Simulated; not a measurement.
Q: Ds30+, configuration [Hg] (not the ground configuration). Calculated with a radial shooting solver on a logarithmic mesh with Libxc functionals: scalar-relativistic Kohn-Sham, PBE, spin-polarised, spherical densities, finite nucleus; Fermi nuclear charge, rms radius 6.05 fm (estimated from 0.836 A^(1/3) + 0.57 fm). Some entries of the table are withheld. Estimate them.

orbital  occ.  eigenvalue (eV)  <r> (bohr)  r(max) (bohr)
1s          2        -183785.0     0.01016       0.005536
2s          2        -37768.27     0.04263        0.03555
2p          6        -28958.36         (1)            (2)
3s          2        -10704.72      0.1110         0.1026
3p          6              (3)      0.1201         0.1105
3d         10        -6858.117      0.1106        0.09149
4s          2        -3623.242      0.2363         0.2270
4p          6        -2855.021      0.2633         0.2524
4d         10        -2286.579      0.2712         0.2547
4f         14        -1755.651      0.2567            (4)
5s          2        -1507.810      0.4576         0.4486
5p          6        -1238.593         (5)         0.5064
5d         10        -1017.661         (6)         0.5468
6s          2        -799.4641      0.8010         0.8098
6p          0        -688.5980      0.8961         0.9119
7s          0        -501.6689       1.247          1.314

A: 
(1) 2p <r> (bohr): 0.04256
(2) 2p r(max) (bohr): 0.03265
(3) 3p eigenvalue (eV): -8346.331
(4) 4f r(max) (bohr): 0.2142
(5) 5p <r> (bohr): 0.5164
(6) 5d <r> (bohr): 0.5616

Time and hardware: the calculation behind this took 0.22 s of wall time on one thread (processor not recorded).
